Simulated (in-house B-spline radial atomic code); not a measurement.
Successive ionisation energies of oganesson; each step leads to the configuration of the next row (after the last: [Ne] 3s2 3p2). NIST's values go from ground level to ground level; the uncertainty of those that are theory runs from under 0.1 % in few-electron ions to several per cent in heavy many-electron ones. Computed with a radial B-spline atomic code at the basis-set limit: non-relativistic Hartree-Fock, average of the configuration, point nuclei.

For ions that NIST doesn't list, the configuration is carried over from the isoelectronic series.

This level leaves out relativity, spin-orbit splitting included, which matters for heavy ions.

```json
{"ion": "Og86+", "configuration": "[Ar] 3d10 4s2 4p2", "ionisation energy (eV)": "7389.2", "highest orbital": "4p", "largest mean radius (bohr)": "0.23757"}
{"ion": "Og87+", "configuration": "[Ar] 3d10 4s2 4p1", "ionisation energy (eV)": "7489.5", "highest orbital": "4p", "largest mean radius (bohr)": "0.23702"}
{"ion": "Og88+", "configuration": "[Ar] 3d10 4s2", "ionisation energy (eV)": "7734.9", "highest orbital": "4s", "largest mean radius (bohr)": "0.23648"}
{"ion": "Og89+", "configuration": "[Ar] 3d10 4s1", "ionisation energy (eV)": "7837.6", "highest orbital": "4s", "largest mean radius (bohr)": "0.2358"}
{"ion": "Og90+", "configuration": "[Ar] 3d10", "ionisation energy (eV)": "13996.0", "highest orbital": "3d", "largest mean radius (bohr)": "0.12601"}
{"ion": "Og91+", "configuration": "[Ar] 3d9", "ionisation energy (eV)": "14224.2", "highest orbital": "3d", "largest mean radius (bohr)": "0.12563"}
{"ion": "Og92+", "configuration": "[Ar] 3d8", "ionisation energy (eV)": "?", "highest orbital": "?", "largest mean radius (bohr)": "?"}
{"ion": "Og93+", "configuration": "[Ar] 3d7", "ionisation energy (eV)": "?", "highest orbital": "?", "largest mean radius (bohr)": "?"}
{"ion": "Og94+", "configuration": "[Ar] 3d6", "ionisation energy (eV)": "14917.7", "highest orbital": "3d", "largest mean radius (bohr)": "0.1245"}
{"ion": "Og95+", "configuration": "[Ar] 3d5", "ionisation energy (eV)": "15151.7", "highest orbital": "3d", "largest mean radius (bohr)": "0.12413"}
{"ion": "Og96+", "configuration": "[Ar] 3d4", "ionisation energy (eV)": "15387.3", "highest orbital": "3d", "largest mean radius (bohr)": "0.12376"}
{"ion": "Og97+", "configuration": "[Ar] 3d3", "ionisation energy (eV)": "15624.3", "highest orbital": "3d", "largest mean radius (bohr)": "0.12339"}
{"ion": "Og98+", "configuration": "[Ar] 3d2", "ionisation energy (eV)": "15862.7", "highest orbital": "3d", "largest mean radius (bohr)": "0.12302"}
{"ion": "Og99+", "configuration": "[Ar] 3d1", "ionisation energy (eV)": "16102.6", "highest orbital": "3d", "largest mean radius (bohr)": "0.12265"}
{"ion": "Og100+", "configuration": "[Ne] 3s2 3p6", "ionisation energy (eV)": "16728.7", "highest orbital": "3p", "largest mean radius (bohr)": "0.12229"}
{"ion": "Og101+", "configuration": "[Ne] 3s2 3p5", "ionisation energy (eV)": "16931.6", "highest orbital": "3p", "largest mean radius (bohr)": "0.12202"}
{"ion": "Og102+", "configuration": "[Ne] 3s2 3p4", "ionisation energy (eV)": "?", "highest orbital": "?", "largest mean radius (bohr)": "?"}
{"ion": "Og103+", "configuration": "[Ne] 3s2 3p3", "ionisation energy (eV)": "17340.0", "highest orbital": "3p", "largest mean radius (bohr)": "0.12149"}
```

(1) Fill in the row of Og92+.

(2) Fill in the row of Og93+.

(3) Fill in the row of Og102+.

(4) Where is the largest jump?

## Answers

(1) ionisation energy (eV): 14453.9; highest orbital: 3d; largest mean radius (bohr): 0.12525.

(2) ionisation energy (eV): 14685.1; highest orbital: 3d; largest mean radius (bohr): 0.12488.

(3) ionisation energy (eV): 17135.4; highest orbital: 3p; largest mean radius (bohr): 0.12175.

(4) From Og89+ to Og90+, by a factor of 1.79 (7837.6 to 13996 eV); the highest orbital goes from 4s to 3d.

Timing: 19 timed runs behind this took 0.02 to 0.09 s of wall time each (median 0.04 s), on one thread (processor not recorded).
